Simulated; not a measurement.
The numbers below are computed, except where a source is named.
Species: Be I. Configuration: [He] 2s2.

Code: a radial shooting solver on a logarithmic mesh with Libxc functionals. Model: non-relativistic Kohn-Sham, exchange-only LDA, spin-polarised, spherical densities, point nucleus.

Energy parts (eV):
total: -387.035
kinetic: 387.035
electron-nucleus: -904.095
Hartree: 192.008
exchange: -61.983

Orbitals (lengths in bohr, moments of r in powers of bohr; <r^-3> diverges for s and p1/2):
orbital,occ.,eigenvalue (eV),<1/r>,<r^-3>,<r^2>
1s,2,-103.2177,3.620,-,0.2477
2s,2,-4.6267,0.5331,-,8.714

The highest occupied level is 2s at -4.627 eV. The density falls to 0.001 e/bohr^3 at r = 4.19 bohr. The electron density at the nucleus is 34.7 e/bohr^3.

Run time: the run behind this took 0.12 s of wall time on one thread (processor not recorded).
